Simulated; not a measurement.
The protactinium ion Pa77+, configuration [Ne] 3s2 3p2. Method: scalar-relativistic Kohn-Sham, PBE, spin-polarised, spherical densities, finite nucleus; open shells are filled with parallel spins first (spin-orbit coupling, left out, can overturn this in heavy ions); Fermi nuclear charge, rms radius 5.6995 fm; computed with a radial shooting solver on a logarithmic mesh with Libxc functionals.

Normalised radial functions P(r) = r R(r), r in bohr:

```
   r/bohr * 2s down, o 3p up (the largest magnitude, 4.26, reaches the edge; | marks zero, & curves that meet)
  0.00144                             o        *
 0.001787                             o         *
 0.002218                             |o          *
 0.002731                             |o           *
 0.003389                             |o            *
 0.004207                             |o             *
 0.005221                             | o            *
 0.006428                             |  o           *
 0.007978                             |  o          *
 0.009901                             |    o      *
  0.01229                             |     o *
  0.01513                             |  *    o
  0.01878                          *  |        o
   0.0233                   *         |          o
  0.02892           *                 |           o
  0.03561     *                       |          o
   0.0442  *                          |        o
  0.05485  *                          |    o
  0.06753      *                    o |
  0.08382            *       o        |
    0.104             o     *         |
   0.1291          o             *    |
    0.159            o              * |
   0.1973                 o           *
   0.2448                      o      *
   0.3039                          o  *
   0.3741                            o*
   0.4643                             &
```

2s down: eigenvalue -27999 eV, 1 radial node at r = 0.0170 bohr, <r> = 0.0577 bohr, 90 % of the charge inside 0.0898 bohr. 3p up: eigenvalue -10327.4 eV, 1 radial node at r = 0.0639 bohr, <r> = 0.141 bohr, 90 % of the charge inside 0.209 bohr.

The run behind this took 0.11 s (wall time) on one thread (processor not recorded).
